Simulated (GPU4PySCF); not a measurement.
Pt(MeCp)(Me)3 (C₉H₁₆Pt), SMILES c1ccc[c-]1C.[CH3][Pt+]([CH3])[CH3] (of its parts, which are bonded in the computed structure), neutral, multiplicity 1. Atoms are numbered in the order given.

```xyz
26

Pt    -0.3874     0.0724     0.0192
C      2.7848     0.0031     1.3789
C      1.9933    -0.2853     0.1458
C      1.7397     0.6196    -0.9202
C      0.9962    -0.0732    -1.9285
C      0.7743    -1.3907    -1.4767
C      1.3742    -1.5236    -0.1852
H      3.8349    -0.2623     1.2314
H      2.4144    -0.5683     2.2302
H      2.7432     1.0614     1.6367
H      2.0900     1.6375    -0.9758
H      0.6629     0.3414    -2.8656
H      0.2375    -2.1606    -2.0062
H      1.4015    -2.4190     0.4141
C     -0.6220     0.7171     1.9713
H     -1.6314     1.0725     2.1654
H      0.0842     1.5293     2.1459
H     -0.3989    -0.1152     2.6392
C     -2.1288    -1.0161     0.3032
H     -2.8092    -0.5100     0.9844
H     -1.8607    -1.9875     0.7185
H     -2.6201    -1.1518    -0.6601
C     -1.6402     1.6384    -0.5087
H     -1.0860     2.5733    -0.4270
H     -2.5159     1.6823     0.1351
H     -1.9613     1.4913    -1.5398
```

Coordinates come from a B3LYP-D3(BJ)/def2-TZVP optimisation. The spin state was assumed, not searched. The isomer is the one that the SMILES or the coordinates give; other isomers of the formula were not compared. The def2 effective core potentials stand for the cores of Pt; spin–orbit coupling is left out.

Computed with B3LYP-D3(BJ)/def2-TZVP run with GPU4PySCF.

Frequencies are harmonic and unscaled.

Estimate the vibrational spectrum. (The exact figures need the calculation; the answer reports its results.)


```tsv
mode	ν (cm⁻¹)	IR (km/mol)	Raman (Å⁴/amu)	depolarisation	moving atoms (share of kinetic energy)
1	17	0.0	0.0	–	C 66 %, H 34 %
2	50	0.0	0.1	0.30	H 92 %
3	92	0.1	0.8	0.72	H 86 %, C 14 %
4	97	0.0	0.4	0.75	H 90 %, C 10 %
5	107	0.3	0.2	0.69	H 91 %, C 8 %
6	117	0.5	2.7	0.59	C 67 %, H 29 %
7	138	1.8	0.1	0.73	C 56 %, H 29 %, Pt 15 %
8	169	1.9	4.8	0.48	C 57 %, Pt 27 %, H 16 %
9	212	4.3	4.5	0.34	C 64 %, H 30 %
10	220	0.4	1.7	0.66	C 56 %, H 38 %
11	233	16.5	9.5	0.30	C 70 %, H 18 %, Pt 12 %
12	256	0.1	3.0	0.70	C 62 %, H 28 %, Pt 10 %
13	266	0.0	8.3	0.75	C 75 %, H 19 %
14	310	18.0	3.9	0.48	C 77 %, H 21 %
15	337	0.3	1.5	0.75	C 66 %, H 33 %
16	544	0.0	26.4	0.75	C 78 %, H 16 %
17	548	0.3	25.8	0.62	C 77 %, H 16 %
18	555	10.3	68.0	0.04	C 79 %, H 16 %
19	590	1.5	2.8	0.75	C 83 %, H 17 %
20	608	1.5	4.3	0.64	C 81 %, H 19 %
21	637	0.4	4.6	0.19	C 83 %, H 17 %
22	787	2.9	1.0	0.75	H 82 %, C 18 %
23	800	90.0	5.0	0.21	H 87 %, C 13 %
24	835	7.3	0.7	0.40	H 73 %, C 26 %
25	836	8.0	1.0	0.42	H 70 %, C 29 %
26	845	0.4	0.2	0.75	H 83 %, C 17 %
27	849	3.9	1.6	0.72	H 81 %, C 19 %
28	863	0.0	2.9	0.75	C 56 %, H 43 %
29	876	1.9	0.9	0.66	H 86 %, C 14 %
30	877	6.6	0.9	0.54	H 85 %, C 14 %
31	877	1.2	0.9	0.74	H 84 %, C 16 %
32	909	0.1	1.1	0.75	H 82 %, C 18 %
33	943	4.3	7.6	0.03	C 73 %, H 27 %
34	995	0.5	2.7	0.75	H 66 %, C 34 %
35	1038	10.5	2.5	0.74	H 70 %, C 30 %
36	1054	5.3	5.9	0.11	H 67 %, C 33 %
37	1060	3.1	5.9	0.11	H 63 %, C 37 %
38	1087	0.9	11.8	0.17	H 64 %, C 36 %
39	1243	1.0	19.6	0.01	C 73 %, H 27 %
40	1253	11.5	13.2	0.63	H 83 %, C 17 %
41	1253	10.1	11.9	0.75	H 84 %, C 16 %
42	1266	1.3	1.1	0.75	H 70 %, C 30 %
43	1294	20.0	14.3	0.01	H 85 %, C 15 %
44	1366	0.7	2.9	0.75	C 83 %, H 17 %
45	1410	2.9	6.7	0.65	C 60 %, H 40 %
46	1423	0.9	14.4	0.27	H 57 %, C 43 %
47	1426	0.0	6.5	0.72	C 62 %, H 38 %
48	1462	2.2	5.3	0.75	H 94 %
49	1465	0.3	6.0	0.75	H 94 %
50	1466	1.4	1.8	0.70	H 94 %
51	1478	17.6	4.2	0.73	H 94 %
52	1483	2.1	6.0	0.75	H 94 %
53	1483	2.5	7.1	0.74	H 94 %
54	1489	4.0	11.4	0.52	H 94 %
55	1499	14.8	11.1	0.75	H 90 %, C 10 %
56	1515	14.5	9.3	0.46	C 78 %, H 22 %
57	3030	34.8	39.0	0.21	H 98 %
58	3033	41.6	216.2	0.14	H 97 %
59	3033	41.0	16.4	0.71	H 98 %
60	3036	35.6	431.0	0.01	H 98 %
61	3087	8.4	76.1	0.75	H 91 %, C 9 %
62	3110	5.5	11.5	0.75	H 90 %, C 10 %
63	3113	4.7	19.0	0.75	H 91 %, C 9 %
64	3114	36.5	68.8	0.75	H 90 %, C 10 %
65	3115	31.7	97.6	0.75	H 90 %, C 10 %
66	3127	4.5	4.4	0.74	H 90 %, C 10 %
67	3127	4.5	4.0	0.65	H 90 %, C 10 %
68	3135	66.3	150.2	0.69	H 91 %, C 9 %
69	3231	0.0	69.3	0.75	H 92 %, C 8 %
70	3236	2.0	73.5	0.50	H 92 %, C 8 %
71	3243	2.8	28.2	0.74	H 91 %, C 9 %
72	3255	3.1	194.3	0.09	H 91 %, C 9 %
```
